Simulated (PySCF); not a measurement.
A side-by-side comparison of computed properties.

First species: ZnMe(CF3), C2H3F3Zn (singlet state).
Bonds: Zn1–C2, Zn1–C6, C6–F7, C6–F8, C6–F9. Hydrogens: H3, H4, H5 on C2.

Second species: Ta(CH2)Cl3, CH2Cl3Ta (singlet state).
Bonds: Ta1–C2, Ta1–Cl5, Ta1–Cl6, Ta1–Cl7. Hydrogens: H3, H4 on C2.

Levels: PBE0/def2-SVPD for dipole moment, HOMO energy, LUMO energy, HOMO–LUMO gap and static isotropic polarisability; TDDFT PBE0/def2-SVPD for lowest singlet excitation; TDA PBE0/def2-SVPD for lowest triplet excitation (Tamm–Dancoff); PBE0-D3(BJ)/def2-SVP for rotational constant A and rotational constant C. Geometries: PBE0-D3(BJ)/def2-SVP. Each species is one conformer at its optimised geometry, gas phase (atoms past krypton carry core potentials, spin–orbit coupling is left out); the electronic structure was computed with PySCF and density fitting.

```csv
property,column X,column Y
dipole moment,2.90 D,0.96 D
HOMO energy,-8.04 eV,-7.09 eV
LUMO energy,-0.67 eV,-2.95 eV
HOMO–LUMO gap,7.37 eV,4.14 eV
lowest singlet excitation,6.00 eV,2.40 eV
lowest triplet excitation (Tamm–Dancoff),5.67 eV,2.07 eV
static isotropic polarisability,52.2 au,96.7 au
rotational constant A,5.533 GHz,1.528 GHz
rotational constant C,1.290 GHz,0.984 GHz
```

Problem. Which column belongs to which species?

Solution. Column X is the first species and column Y the second. The first has 9 atoms and 72 electrons, the second 7 and 132.

Problem. How does each property change from the first species to the second?

Solution. dipole moment -1.94 D; HOMO energy +0.95 eV; LUMO energy -2.28 eV; HOMO–LUMO gap -3.23 eV; lowest singlet excitation -3.60 eV; lowest triplet excitation (Tamm–Dancoff) -3.60 eV; static isotropic polarisability +44.5 au; rotational constant A -4.005 GHz; rotational constant C -0.306 GHz.

On the first: The vertical singlet–triplet gap S1 − T1 is 0.33 eV (TDDFT singlet less Tamm–Dancoff triplet). The principal polarisabilities are 44.7, 44.7 and 67.2 au; their mean is the isotropic value.

On the second: The principal polarisabilities are 94.0, 97.8 and 98.5 au; their mean is the isotropic value. In wavenumbers S1 is 19400 cm⁻¹ (1 eV = 8065.54 cm⁻¹). Atoms past krypton carry effective core potentials; spin–orbit coupling is left out.

Wall times with 7 to 9 atoms in the input: TDDFT PBE0/def2-SVPD (2 runs), 16 to 37 s each; PBE0-D3(BJ)/def2-SVP geometry optimisation (2 runs), 37 to 96 s each. They ran on one thread of Intel Xeon at 2.6 GHz (where recorded). Each time covers all that its run computed. Some hosts were shared, so the times are rough.
